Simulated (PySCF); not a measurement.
C7H6O.
Z-matrix (Å and degrees, GFN2-xTB geometry), rows numbered from 1:
```
O 
C   1  1.3602
C   2  1.4150  1  122.96
C   3  1.3818  2  122.92  1  -179.97
C   4  1.4086  3  122.85  2    -0.01
C   5  1.3568  4  112.51  3    -0.01
C   2  1.3592  1  124.35  3  -179.99
C   6  1.4886  5  172.39  4   179.75
H   1  0.9647  2  109.44  3     0.05
H   3  1.0828  2  118.16  1     0.01
H   4  1.0803  3  118.40  2   179.99
H   5  1.0788  4  121.72  3   179.99
H   8  1.0843  6  118.99  7  -106.66
H   8  1.0844  6  119.00  7   106.66
```

PySCF, density fitting, gas phase, GFN2-xTB geometry. The standard run uses grid level 2 after a coarse-grid start, the def2-universal JK fitting basis (with tight functions added where the orbital basis needs them), an energy threshold of 1e-9 Eh and DIIS. The changed runs have no coarse-grid stage.

Question: Standard PBE0/pcSseg-1: E = -345.038402 Eh, HOMO -6.737 eV, LUMO -0.146 eV, dipole 1.395 D, 14 cycles (coarse-grid cycles included). What changes at PBE0/pcSseg-1 with: grid level 0, start guess random, at most 88 cycles?

Answer: E = -344.980617 Eh (+57.785 mEh), HOMO -6.725 eV (+0.012), LUMO -0.136 eV (+0.010), dipole 1.399 D (+0.004), 17 SCF cycles. Of the changed settings only the grid enters the energy expression; the total energy moves by 36 kcal/mol. The setting was typed as a poor one on purpose.

The cycles:
```
cycle   1  E = -295.1159514861  dE = -2.305e+02  |g| = 1.469e+01  |ddm| = 8.827e+02
cycle   2  E = -251.4142664687  dE =  4.370e+01  |g| = 1.091e+01  |ddm| = 2.520e+02
cycle   3  E = -261.7507287879  dE = -1.034e+01  |g| = 1.275e+01  |ddm| = 2.582e+02
cycle   4  E = -324.6786901893  dE = -6.293e+01  |g| = 7.299e+00  |ddm| = 7.152e+01
cycle   5  E = -343.4512126957  dE = -1.877e+01  |g| = 2.538e+00  |ddm| = 3.083e+01
cycle   6  E = -337.3392533077  dE =  6.112e+00  |g| = 4.679e+00  |ddm| = 1.761e+01
cycle   7  E = -344.8941485879  dE = -7.555e+00  |g| = 5.824e-01  |ddm| = 1.768e+01
cycle   8  E = -344.9376153148  dE = -4.347e-02  |g| = 4.516e-01  |ddm| = 1.095e+00
cycle   9  E = -344.9780245072  dE = -4.041e-02  |g| = 9.142e-02  |ddm| = 4.154e-01
cycle  10  E = -344.9800091168  dE = -1.985e-03  |g| = 5.284e-02  |ddm| = 1.409e-01
cycle  11  E = -344.9805853422  dE = -5.762e-04  |g| = 1.131e-02  |ddm| = 5.612e-02
cycle  12  E = -344.9806083729  dE = -2.303e-05  |g| = 5.740e-03  |ddm| = 1.491e-02
cycle  13  E = -344.9806160916  dE = -7.719e-06  |g| = 1.712e-03  |ddm| = 6.840e-03
cycle  14  E = -344.9806168991  dE = -8.075e-07  |g| = 4.519e-04  |ddm| = 2.546e-03
cycle  15  E = -344.9806169492  dE = -5.006e-08  |g| = 1.169e-04  |ddm| = 5.309e-04
cycle  16  E = -344.9806169538  dE = -4.605e-09  |g| = 2.079e-05  |ddm| = 1.746e-04
cycle  17  E = -344.9806169539  dE = -1.271e-10  |g| = 1.640e-05  |ddm| = 4.226e-05
```

Question: What changes at PBE0/pcSseg-1 with: level shift 0.3 Eh, energy threshold 1e-07 Eh?

Answer: E = -345.038402 Eh (0.000 mEh), HOMO -6.737 eV (0.000), LUMO -0.147 eV (-0.001), dipole 1.395 D (0.000), 9 SCF cycles. The result matches the standard run within 0.02 mEh and 0.003 eV; such settings steer the iterations and don't enter the energy expression.

The cycles:
```
cycle   1  E = -344.9536323612  dE =  1.750e+00  |g| = 6.059e-01  |ddm| = 3.856e+00
cycle   2  E = -345.0021735679  dE = -4.854e-02  |g| = 4.717e-01  |ddm| = 9.096e-01
cycle   3  E = -345.0370292348  dE = -3.486e-02  |g| = 7.413e-02  |ddm| = 2.681e-01
cycle   4  E = -345.0382530560  dE = -1.224e-03  |g| = 2.340e-02  |ddm| = 1.125e-01
cycle   5  E = -345.0383905836  dE = -1.375e-04  |g| = 5.059e-03  |ddm| = 3.972e-02
cycle   6  E = -345.0384001306  dE = -9.547e-06  |g| = 1.986e-03  |ddm| = 1.200e-02
cycle   7  E = -345.0384017548  dE = -1.624e-06  |g| = 7.267e-04  |ddm| = 4.489e-03
cycle   8  E = -345.0384020430  dE = -2.882e-07  |g| = 2.797e-04  |ddm| = 2.128e-03
cycle   9  E = -345.0384020961  dE = -5.316e-08  |g| = 1.098e-04  |ddm| = 8.795e-04
```

Run times: 3 timed runs behind this (PBE0/pcSseg-1 NMR shielding; inputs of 14 atoms) needed 21 to 37 s of wall time each, on one thread of Arm Neoverse N1 or Intel Xeon Platinum 8488C. The hosts were shared with other jobs.
